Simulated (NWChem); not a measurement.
System: C2H4GeO2; SMILES C1=C[O][GeH2][O]1

The following NWChem deck was run.

```
start job
memory heap 200 mb stack 900 mb global 1100 mb
geometry units angstroms noautoz
  C      0.000000    -0.670289     1.616368
  C      0.000000     0.670289     1.616368
  O      0.000000     1.303421     0.399411
  Ge     0.000000     0.000000    -0.847709
  O      0.000000    -1.303421     0.399411
  H      0.000000    -1.317005     2.493860
  H      0.000000     1.317005     2.493860
  H     -1.292376     0.000000    -1.676489
  H      1.292376     0.000000    -1.676489
end
basis spherical
  * library 3-21g
end
dft
  xc xpbe96 cpbe96
  iterations 150
  mulliken
end
task dft energy
```

NWChem printed, in part:

```
             Northwest Computational Chemistry Package (NWChem) 7.3.0
             --------------------------------------------------------

 C2V symmetry detected

                             Geometry "geometry" -> ""
                             -------------------------

 Output coordinates in angstroms (scale by  1.889725989 to convert to a.u.)

  No.       Tag          Charge          X              Y              Z
 ---- ---------------- ---------- -------------- -------------- --------------
    1 C                    6.0000     0.00000000    -0.67028900     1.61175791
    2 C                    6.0000     0.00000000     0.67028900     1.61175791
    3 O                    8.0000     0.00000000     1.30342100     0.39480091
    4 Ge                  32.0000     0.00000000     0.00000000    -0.85231909
    5 O                    8.0000     0.00000000    -1.30342100     0.39480091
    6 H                    1.0000     0.00000000    -1.31700500     2.48924991
    7 H                    1.0000     0.00000000     1.31700500     2.48924991
    8 H                    1.0000    -1.29237600     0.00000000    -1.68109909
    9 H                    1.0000     1.29237600     0.00000000    -1.68109909

 Effective nuclear repulsion energy (a.u.)     373.2227408147

      Symmetry information
      --------------------

 Group name             C2v
 Group number             16
 Group order               4
 No. of unique centers     5

  pbe96 is a nonlocal functional; adding pw91lda local functional.

                                 NWChem DFT Module
                                 -----------------

 Summary of "ao basis" -> "ao basis" (spherical)
 ------------------------------------------------------------------------------
       Tag                 Description            Shells   Functions and Types
 ---------------- ------------------------------  ------  ---------------------
 C                           3-21g                   5        9   3s2p
 O                           3-21g                   5        9   3s2p
 Ge                          3-21g                  10       22   5s4p1d
 H                           3-21g                   2        2   2s

      Symmetry analysis of basis
      --------------------------

        a1         29
        a2          5
        b1         11
        b2         21

            General Information
            -------------------
          SCF calculation type: DFT
          Wavefunction type:  closed shell.
          No. of atoms     :     9
          No. of electrons :    64
           Alpha electrons :    32
            Beta electrons :    32
          Charge           :     0
          Spin multiplicity:     1
          Use of symmetry is: on ; symmetry adaption is: on
          Maximum number of iterations: 150
          AO basis - number of functions:    66
                     number of shells:    38
          Convergence on energy requested:  1.00D-06
          Convergence on density requested:  1.00D-05
          Convergence on gradient requested:  5.00D-04

              XC Information
              --------------
          PerdewBurkeErnzerhof Exchange Functional  1.000
            Perdew 1991 LDA Correlation Functional  1.000 local
           PerdewBurkeErnz. Correlation Functional  1.000 non-local

             Grid Information
             ----------------
          Grid used for XC integration:  medium
          Radial quadrature: Mura-Knowles
          Angular quadrature: Lebedev.
          Tag              B.-S. Rad. Rad. Pts. Rad. Cut. Ang. Pts.
          ---              ---------- --------- --------- ---------
          C                   0.70       49           9.0       434
          O                   0.60       49           8.0       434
          Ge                  1.25      112           9.0       590
          H                   0.35       45          11.0       434
          Grid pruning is: on
          Number of quadrature shells:   300
          Spatial weights used:  Erf1

      Superposition of Atomic Density Guess
      -------------------------------------

 Sum of atomic energies:       -2290.93033377

      Non-variational initial energy
      ------------------------------

 Total energy =   -2293.115039
 1-e energy   =   -3936.896236
 2-e energy   =    1270.558456
 HOMO         =      -0.201667
 LUMO         =       0.064989

      Symmetry analysis of molecular orbitals - initial
      -------------------------------------------------

  Numbering of irreducible representations:

     1 a1          2 a2          3 b1          4 b2

  Orbital symmetries:

     1 a1          2 a1          3 a1          4 b1          5 b2
     6 a1          7 b2          8 a1          9 b2         10 a1
    11 b1         12 a1         13 b2         14 a1         15 b2
    16 a1         17 b1         18 a1         19 a2         20 b2
    21 a1         22 b2         23 a1         24 a1         25 b1
    26 a1         27 b2         28 a2         29 b2         30 a1
    31 b1         32 b1         33 b2         34 a1         35 a2
    36 a1         37 a1         38 b1         39 b2         40 a1
    41 a1         42 b1

     ---------------------------------------------
      Total Density - Mulliken Population Analysis
     ---------------------------------------------

    Atom       Charge   Shell Charges
 -----------   ------   -------------------------------------------------------
    1 C    6     5.92   1.99  0.43  1.42  0.85  1.24
    2 C    6     5.92   1.99  0.43  1.42  0.85  1.24
    3 O    8     8.92   1.99  0.43  2.23  1.48  2.80
    4 Ge  32    30.52   2.00  2.00  5.99  2.00  5.95  0.72  1.04  0.45  0.42  9.97
    5 O    8     8.92   1.99  0.43  2.23  1.48  2.80
    6 H    1     0.76   0.42  0.34
    7 H    1     0.76   0.42  0.34
    8 H    1     1.13   0.39  0.75
    9 H    1     1.13   0.39  0.75

   convergence    iter        energy       DeltaE   RMS-Dens  Diis-err
 ---------------- ----- ----------------- --------- --------- ---------
 d= 0,ls=0.0,diis     1  -2294.0556288451 -2.67D+03  3.83D-02  1.06D+00
 d= 0,ls=0.0,diis     2  -2293.7940810005  2.62D-01  2.59D-02  3.83D+00
 d= 0,ls=0.0,diis     3  -2294.1757680612 -3.82D-01  3.81D-03  9.09D-02
 d= 0,ls=0.0,diis     4  -2294.1835203488 -7.75D-03  1.32D-03  3.97D-03
 d= 0,ls=0.0,diis     5  -2294.1842342787 -7.14D-04  3.10D-04  2.10D-04
  Resetting Diis
 d= 0,ls=0.0,diis     6  -2294.1842714695 -3.72D-05  5.02D-05  6.66D-06
 d= 0,ls=0.0,diis     7  -2294.1842722854 -8.16D-07  3.48D-05  1.01D-06
 d= 0,ls=0.0,diis     8  -2294.1842721374  1.48D-07  2.03D-05  2.21D-06
 d= 0,ls=0.0,diis     9  -2294.1842724262 -2.89D-07  3.62D-06  1.05D-07

         Total DFT energy =    -2294.184272426169
      One electron energy =    -3937.070551335469
           Coulomb energy =     1377.541319284040
    Exchange-Corr. energy =     -107.877781189479
 Nuclear repulsion energy =      373.222740814738

 Numeric. integr. density =       64.000015778747

                  Occupations of the irreducible representations
                  ----------------------------------------------

                     irrep           alpha         beta
                     --------     --------     --------
                     a1               15.0         15.0
                     a2                2.0          2.0
                     b1                6.0          6.0
                     b2                9.0          9.0

                       DFT Final Molecular Orbital Analysis
                       ------------------------------------

 Vector   30  Occ=2.000000D+00  E=-2.833213D-01  Symmetry=a1
              MO Center= -4.8D-13, -5.8D-14,  7.0D-01, r^2= 3.3D+00
   Bfn.  Coefficient  Atom+Function         Bfn.  Coefficient  Atom+Function
  ----- ------------  ---------------      ----- ------------  ---------------
    26      0.278202  3 O  py                57     -0.278202  5 O  py
    22      0.257221  3 O  py                40     -0.257735  4 Ge pz
    53     -0.257221  5 O  py                 4      0.229946  1 C  py
    13     -0.229946  2 C  py                37     -0.196654  4 Ge s
    24      0.194485  3 O  s                 55      0.194485  5 O  s

 Vector   31  Occ=2.000000D+00  E=-2.742003D-01  Symmetry=b2
              MO Center= -2.0D-15,  5.0D-14,  4.6D-01, r^2= 2.7D+00
   Bfn.  Coefficient  Atom+Function         Bfn.  Coefficient  Atom+Function
  ----- ------------  ---------------      ----- ------------  ---------------
    26      0.366196  3 O  py                57      0.366196  5 O  py
    22      0.347959  3 O  py                53      0.347959  5 O  py
     6      0.300601  1 C  s                 15     -0.300601  2 C  s
     8      0.191748  1 C  py                17      0.191748  2 C  py
    39     -0.191642  4 Ge py                24      0.140944  3 O  s

 Vector   32  Occ=2.000000D+00  E=-1.549974D-01  Symmetry=b1
              MO Center= -1.8D-16, -2.5D-15,  9.2D-01, r^2= 2.6D+00
   Bfn.  Coefficient  Atom+Function         Bfn.  Coefficient  Atom+Function
  ----- ------------  ---------------      ----- ------------  ---------------
    25      0.317820  3 O  px                56      0.317820  5 O  px
     7     -0.292368  1 C  px                16     -0.292368  2 C  px
     3     -0.280942  1 C  px                12     -0.280942  2 C  px
    21      0.265972  3 O  px                52      0.265972  5 O  px
    64      0.245811  8 H  s                 66     -0.245811  9 H  s

[...]
```

Level: PBE/3-21G. Geometry: optimised at PBE0/def2-SVP.
